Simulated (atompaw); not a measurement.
# Pa: PAW (atompaw) pseudisation with PBEsol, scalar-relativistic reference atom.

| Property | Result |
| --- | --- |
| Element | Pa |
| Generator | atompaw 4.2.0.5 |
| Type | PAW |
| Functional | PBEsol |
| Relativity | scalar-relativistic |
| Frozen core | [Xe] 4f14 5d10 |
| Valence charge | 13 |
| Reference configuration | 5f2 6s2 6p6 6d1 7s2 7p0 |
| Partial waves | 6s (bound): rc 1.85 bohr; 7s (bound): rc 3.00 bohr; 6p (bound): rc 3.00 bohr; 7p (bound, empty): rc 3.00 bohr; 6d (bound): rc 3.00 bohr; 6d channel at 0.3 Ry: rc 3.00 bohr; 5f (bound): rc 1.75 bohr; 5f channel at 0.15 Ry: rc 3.00 bohr |
| Local potential | bessel scheme, radius 2.55 bohr |
| Core correction | smooth core density matched at 1.60 bohr |
| Augmentation charge | sinc compensation charge, radius 2.45 bohr; PAW radius 3.00 bohr; waves and projectors: custom rrkj gramschmidtortho |

All-electron outer shells of the reference configuration (PBEsol, scalar-relativistic, ld1.x):

```json
{"shell": "5p", "level (eV)": "-196.84", "outermost node (bohr)": "0.41", "outermost maximum (bohr)": "0.71"}
{"shell": "5d", "level (eV)": "-93.07", "outermost node (bohr)": "0.43", "outermost maximum (bohr)": "0.82"}
{"shell": "6s", "level (eV)": "-45.73", "outermost node (bohr)": "0.80", "outermost maximum (bohr)": "1.39"}
{"shell": "6p", "level (eV)": "-22.42", "outermost node (bohr)": "0.91", "outermost maximum (bohr)": "1.65"}
{"shell": "7s", "level (eV)": "-4.19", "outermost node (bohr)": "1.79", "outermost maximum (bohr)": "3.54"}
{"shell": "6d", "level (eV)": "-2.39", "outermost node (bohr)": "1.10", "outermost maximum (bohr)": "2.46"}
{"shell": "5f", "level (eV)": "-2.37", "outermost node (bohr)": "0.45", "outermost maximum (bohr)": "1.11"}
{"shell": "7p", "level (eV)": "-1.14", "outermost node (bohr)": "2.27", "outermost maximum (bohr)": "4.96"}
```

Task: Estimate the cutoffs (Ry, on a coarse ladder) from which the occupation-weighted sum of valence levels, in a spherical-Bessel basis at the reference potential, stays within 10 and 1 mRy of its value at 400 Ry.

Result: 40 Ry and 70 Ry.

Task: Does the potential have ghost states?

Result: No extra level below or beside the all-electron valence levels (s, p, d, f tested).

Task: Is the overlap operator S = 1 + Σ q|β⟩⟨β| positive definite (Bessel basis up to 400 Ry)?

Result: Yes: its lowest eigenvalue is 0.10 (p channel).

Task: Which valence shell sets the plane-wave cutoff?

Result: 5f: its level needs 50 Ry to come within 1 mRy, against 15 Ry for 6s.

Time and hardware: the atompaw run behind this needed 9.9 s (wall time) on one thread (processor not recorded).
